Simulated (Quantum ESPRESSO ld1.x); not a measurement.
The bismuth ion Bi36+, 47 electrons, occupied as [Kr] 4d10 4f1 (the NIST ground configuration). Calculated with ld1.x of Quantum ESPRESSO 7.5: scalar-relativistic Kohn-Sham, LDA (Slater exchange, VWN5 correlation), spin-polarised, spherical densities, point nucleus; open shells are filled with parallel spins first.

Radial electron density D(r) = 4 pi r^2 rho(r):

| r (bohr) | D(r) (e/bohr) | spin D(r) |
|---|---|---|
| 0.0006818 | 7.562 | -0.0000249 |
| 0.0008667 | 10.74 | -0.0000352 |
| 0.001102 | 15.12 | -0.0000493 |
| 0.001412 | 21.28 | -0.0000689 |
| 0.001795 | 29.22 | -0.0000938 |
| 0.002282 | 39.43 | -0.000125 |
| 0.002901 | 52.04 | -0.000163 |
| 0.003687 | 66.76 | -0.000205 |
| 0.004688 | 82.69 | -0.000251 |
| 0.006007 | 98.47 | -0.000296 |
| 0.007636 | 110.4 | -0.000340 |
| 0.009708 | 116.2 | -0.000396 |
| 0.01234 | 114.6 | -0.000500 |
| 0.01569 | 107.9 | -0.000725 |
| 0.01994 | 103.1 | -0.00115 |
| 0.02535 | 109.2 | -0.00179 |
| 0.03249 | 129.8 | -0.00235 |
| 0.0413 | 152.3 | -0.00181 |
| 0.05251 | 157.6 | 0.00244 |
| 0.06675 | 140.5 | 0.0187 |
| 0.08485 | 125.6 | 0.0740 |
| 0.1079 | 135.6 | 0.242 |
| 0.1382 | 144.9 | 0.679 |
| 0.1757 | 112.6 | 1.48 |
| 0.2234 | 69.65 | 2.54 |
| 0.284 | 66.38 | 3.25 |
| 0.361 | 71.53 | 2.94 |
| 0.4589 | 44.91 | 1.72 |
| 0.5881 | 13.09 | 0.570 |
| 0.7476 | 1.709 | 0.0989 |
| 0.9504 | 0.08297 | 0.00727 |
| 1.208 | 0.001208 | 0.000177 |

D(r) has 4 maxima, at r = 0.0103, 0.0489, 0.132, 0.339 bohr, and minima at 0.0203, 0.0869, 0.254 bohr, inside which lie 1.87, 11.04, 29.21 electrons.

Time and hardware: the run behind this took 0.86 s of wall time on one thread (processor not recorded).
